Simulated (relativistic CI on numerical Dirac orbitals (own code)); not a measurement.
## One change at a time: Hs²⁵⁺

Base calculation: Dirac-Coulomb-Breit CI, KLI orbitals optimised for each configuration, model QED (radiative potential, 1s self-energy scaled to tabulated hydrogen-like ionisation energies), unscaled Slater integrals.

Configuration list (outside the closed core [Xe] 4f14 5d10): 5f³6s², 5f⁵, 5f⁴6s, 5f³6s6p, 5f²6s²6p, 5f⁴6p, 5f²6s²5g, 5f²6s6p², 5f²6s²6d, 5f6s²6p6d, 5f²6s²7s, 5f²6s²6f, 5f6s²6p², 5f6s6p³, 6s²6p³, 6s²5g6p², 6s²6p²6d, 6s²6p²7s. Double excitations out of closed p, d and f shells are left out; levels of such configurations are missing from the list, as are those of other unlisted configurations, and high levels can miss mixing partners.

Variants: (1) P86 correlation estimate; (2) only the first 3 configurations; (3) only the first configuration. Shifts of the energy above 5f³6s² ⁴I°9/2, in cm⁻¹, for the lowest level and the first level of each name with at least 55 % of one term (blank where a level changes its place among those of its configuration and J or its character, or is not in the variant):

```
         Level      Base     Δ(1)    Δ(2)    Δ(3)
 5f³6s² ⁴I°9/2       0.0      0.0     0.0     0.0
   5f⁴6s ⁶I7/2   22277.6  -4932.5   +63.4        
5f³6s² ⁴I°11/2   42314.0    -27.9  -115.4   +60.8
  5f⁴6s ⁶I11/2   62374.2  -4936.7  -150.6        
 5f³6s² ⁴F°5/2   66484.3    -93.0  +115.2  +548.8
   5f⁴6s ⁶F1/2   72978.8  -4922.3  +489.2        
 5f³6s² ⁴G°7/2   78576.8   -286.3   -55.0  +982.9
 5f³6s² ⁴D°1/2   88597.6   -189.2   +70.3  +771.3
   5f⁴6s ⁶D3/2  119986.4  -4927.2  +298.7        
 5f³6s² ²D°5/2  126851.3     -9.8  +307.9  +844.8
```

At this charge transitions that keep the count of f electrons are usually good to a few per cent. Terms inside the open d or f shell come out 10 to 20 % too wide with unscaled integrals. Levels that differ in their count of f electrons can be misplaced by several ten thousand cm⁻¹, since the correlation energy of f electrons is missing or only estimated; rates across such gaps can be off by orders of magnitude.

Ionisation energy from one configuration of each of the two ions, the ground ones as tabulated or assumed: base 632.248 eV; P86 correlation estimate 634.285 eV.

LS names give the leading component of a level, which can be under half, so a name can repeat, a term be missing and a line seem to break the LS rules.

Cost: 4 timed runs behind this took 0.14 to 2.9 s of wall time each, on one thread of Intel Xeon Platinum 8375C (Ice Lake). The hosts were shared with other jobs.
